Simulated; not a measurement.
Sg4+, configuration [Hg] 5f14 6p4 6d2 7d2 (not the ground configuration). Method: scalar-relativistic Kohn-Sham, exchange-only LDA, spin-polarised, spherical densities, finite nucleus; open shells are filled with parallel spins first (spin-orbit coupling, left out, can overturn this in heavy ions); Fermi nuclear charge, rms radius 5.97 fm (estimated from 0.836 A^(1/3) + 0.57 fm); computed with a radial shooting solver on a logarithmic mesh with Libxc functionals. Some entries of the table are withheld. Estimate them.

| orbital | occ. | eigenvalue (eV) | <r^2> (bohr^2) |
|---|---|---|---|
| 1s up | 1 | -165639.4 | 0.0001704 |
| 1s down | 1 | -165639.3 | 0.0001704 |
| 2s up | 1 | -32879.13 | 0.002495 |
| 2s down | 1 | -32878.95 | 0.002495 |
| 2p up | 3 | -25654.60 | 0.002456 |
| 2p down | 3 | -25654.41 | 0.002456 |
| 3s up | 1 | -8708.941 | 0.01611 |
| 3s down | 1 | -8708.825 | 0.01611 |
| 3p up | 3 | -6763.680 | 0.01855 |
| 3p down | 3 | -6763.560 | 0.01855 |
| 3d up | 5 | -5436.985 | 0.01570 |
| 3d down | 5 | -5436.844 | 0.01570 |
| 4s up | 1 | -2442.911 | 0.07238 |
| 4s down | 1 | -2442.713 | 0.07237 |
| 4p up | 3 | -1811.649 | 0.08885 |
| 4p down | 3 | -1811.443 | 0.08885 |
| 4d up | 5 | -1306.450 | 0.09580 |
| 4d down | 5 | -1306.225 | 0.09579 |
| 4f up | 7 | -815.4659 | 0.08825 |
| 4f down | 7 | -815.2568 | 0.08824 |
| 5s up | 1 | -636.3375 | 0.2858 |
| 5s down | 1 | -635.9276 | 0.2858 |
| 5p up | 3 | -429.2251 | 0.3767 |
| 5p down | 3 | -428.8052 | 0.3763 |
| 5d up | 5 | -250.5757 | 0.4966 |
| 5d down | 5 | -249.9930 | 0.4945 |
| 6s up | 1 | -147.9298 | 1.272 |
| 6s down | 1 | -145.3483 | 1.254 |
| 6p up | 3 | -95.7663 | 1.921 |
| 6p down | 1 | -92.1189 | 1.892 |
| 5f up | 7 | -87.0069 | 0.8496 |
| 5f down | 7 | -85.6388 | 0.8265 |
| 6d up | 2 | -52.4132 | (1) |
| 6d down | 0 | -48.0653 | (2) |
| 7d up | 2 | -22.7906 | 15.46 |
| 7d down | 0 | -18.4634 | 17.18 |

Answer. 
(1) 6d up <r^2> (bohr^2): 3.403
(2) 6d down <r^2> (bohr^2): 3.363

Timing: the run behind this took 0.46 s (wall time) on one thread of Arm Neoverse N1. The host was shared, so the time is rough.
